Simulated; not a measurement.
Consider the redistribution: `C[Se][SiH3]` + `[AlH2][BH][GeH3]` → `C[Se][BH][AlH2]` + `[SiH3][GeH3]`.

Calculated with an electronic-structure code (gas phase, PBE0-D4/def2-TZVP geometries, no zero-point term in ΔE). CBS: MP2 limit from def2 TZ/QZ plus the TZ coupled-cluster correction, frozen cores. For Ge, Se outer-core shells are correlated without core-valence functions, which leaves a few kJ/mol of doubt a bond. Scalar relativity is left out up to krypton. One conformer a species, not always the lowest.

`C[Se][SiH3]`:

Cartesian coordinates in Å:
```
C 1.592 0.021 -0.191
Se 0.415 -0.026 1.374
Si -1.541 -0.021 0.229
H 1.439 -0.865 -0.804
H 2.611 0.029 0.191
H 1.414 0.925 -0.770
H -2.622 -0.059 1.244
H -1.640 -1.206 -0.665
H -1.669 1.202 -0.607
```

`[AlH2][BH][GeH3]`:

```xyz
9

Al    0.587    0.095   -1.996
B     0.643   -0.523    0.014
Ge   -0.660    0.156    1.463
H    -0.355   -0.641   -3.048
H     1.440    1.352   -2.475
H     1.426   -1.331    0.432
H    -1.611   -1.010    1.814
H    -1.542    1.346    1.037
H     0.071    0.557    2.760
```

`C[Se][BH][AlH2]`:

```xyz
10

C    -0.190    0.278   -1.704
Se    0.184   -1.528   -1.055
B     0.300   -1.309    0.817
Al    0.052    0.543    1.793
H    -0.261    0.236   -2.790
H    -1.138    0.626   -1.297
H     0.624    0.945   -1.424
H     0.530   -2.357    1.351
H    -1.384    1.041    2.273
H     1.285    1.523    2.037
```

`[SiH3][GeH3]`:

Cartesian coordinates in Å:
```
Si -1.006 -0.654 -0.012
Ge 0.987 0.642 0.012
H -0.777 -1.929 -0.742
H -2.097 0.096 -0.688
H -1.428 -0.967 1.378
H 2.120 -0.122 0.716
H 0.760 1.968 0.758
H 1.440 0.966 -1.422
```

```csv
species,CCSD(T)/CBS(def2) energy (Eh)
`C[Se][SiH3]`,-2731.45956
`[AlH2][BH][GeH3]`,-2346.45558
`C[Se][BH][AlH2]`,-2709.15953
`[SiH3][GeH3]`,-2368.78170
```

(1) Work out ΔE.

Largest T1 diagnostic among the species: 0.014.

## Answers

(1) ΔE = (-2709.15953) + (-2368.78170) − (-2731.45956) − (-2346.45558) = -0.02609 Eh = -68.5 kJ/mol.

From PBE to PBE0 (25 % exact exchange), in def2-TZVPP and without D4, ΔE moves by +5.3 kJ/mol. In def2-TZVPP, CCSD(T) changes the Hartree–Fock value by −23.5 kJ/mol (the triples alone add −5.0 kJ/mol) and MP2 changes it by −23.8 kJ/mol.

Wall-clock times of runs on species here (8 to 10 atoms): PBE0-D4/def2-TZVPP single point (4 runs), 0.8 to 7 s each on 2 to 4 threads; PBE0-D4/def2-TZVP relaxation (4 runs), 3.3 to 62 s each on 2 to 4 threads; CCSD(T)/def2-TZVPP single point (4 runs), 10 s to 2.9 min each on 2 to 4 threads; PBE0-D4/def2-TZVP vibrational analysis (3 runs), 26 s to 4 min each on 2 threads. They ran on Arm Neoverse V1 or Intel Xeon 6975P-C (where recorded). Some hosts were shared, and the program was a development build.
